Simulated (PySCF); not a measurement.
C4H7Cl, SMILES C1C(Cl)(C)C1. Atoms are numbered in the order given.

```xyz
12

C      1.6475     0.4972     0.0000
C      0.1663     0.2510     0.0000
Cl    -0.2264    -1.4835     0.0000
C     -0.7685     1.1421    -0.7532
C     -0.7685     1.1421     0.7532
H      2.1162     0.0561    -0.8923
H      1.8503     1.5789     0.0000
H      2.1162     0.0561     0.8923
H     -1.6135     0.6716    -1.2607
H     -0.3341     1.9960    -1.2814
H     -1.6135     0.6716     1.2607
H     -0.3341     1.9960     1.2814
```
Charge 0, spin multiplicity 1.

Geometry: PBE0-D3(BJ)/def2-SVP.

These are PBE/def2-TZVP (PySCF) values and carry that method's errors.

Atomic charges (e):

```json
[
 {"atom": "C1", "IAO": "-0.43", "meta-Löwdin": "-0.34", "Löwdin": "-0.29", "Mulliken": "-0.35"},
 {"atom": "C2", "IAO": "0.04", "meta-Löwdin": "0.06", "Löwdin": "-0.54", "Mulliken": "0.18"},
 {"atom": "Cl3", "IAO": "-0.10", "meta-Löwdin": "(withheld)", "Löwdin": "0.34", "Mulliken": "-0.16"},
 {"atom": "C4", "IAO": "-0.30", "meta-Löwdin": "(withheld)", "Löwdin": "-0.22", "Mulliken": "-0.25"},
 {"atom": "C5", "IAO": "-0.30", "meta-Löwdin": "(withheld)", "Löwdin": "-0.22", "Mulliken": "-0.25"},
 {"atom": "H6", "IAO": "0.16", "meta-Löwdin": "(withheld)", "Löwdin": "0.13", "Mulliken": "0.13"},
 {"atom": "H7", "IAO": "0.15", "meta-Löwdin": "(withheld)", "Löwdin": "0.13", "Mulliken": "0.11"},
 {"atom": "H8", "IAO": "0.16", "meta-Löwdin": "(withheld)", "Löwdin": "0.13", "Mulliken": "0.13"},
 {"atom": "H9", "IAO": "0.17", "meta-Löwdin": "0.14", "Löwdin": "0.14", "Mulliken": "0.13"},
 {"atom": "H10", "IAO": "0.15", "meta-Löwdin": "0.12", "Löwdin": "0.14", "Mulliken": "0.11"},
 {"atom": "H11", "IAO": "0.17", "meta-Löwdin": "0.14", "Löwdin": "0.14", "Mulliken": "0.13"},
 {"atom": "H12", "IAO": "0.15", "meta-Löwdin": "0.12", "Löwdin": "0.14", "Mulliken": "0.11"}
]
```

Complete the blanks. (An estimate is asked for; the answer gives what the named calculation found.)


- Cl3, meta-Löwdin: -0.12
- C4, meta-Löwdin: -0.25
- C5, meta-Löwdin: -0.25
- H6, meta-Löwdin: 0.13
- H7, meta-Löwdin: 0.12
- H8, meta-Löwdin: 0.13

Give the Mayer and Wiberg (Löwdin basis) orders of the bonds. (An estimate is asked for; the answer gives what the named calculation found.)


```csv
bond,Mayer,Wiberg
C1–C2,0.98,1.27
C2–Cl3,1.01,1.55
C2–C4,0.96,1.23
C2–C5,0.96,1.23
C4–C5,0.99,1.28
C1–H6,0.96,0.89
C1–H7,0.95,0.88
C1–H8,0.96,0.89
C4–H9,0.94,0.86
C4–H10,0.94,0.86
C5–H11,0.94,0.86
C5–H12,0.94,0.86
```
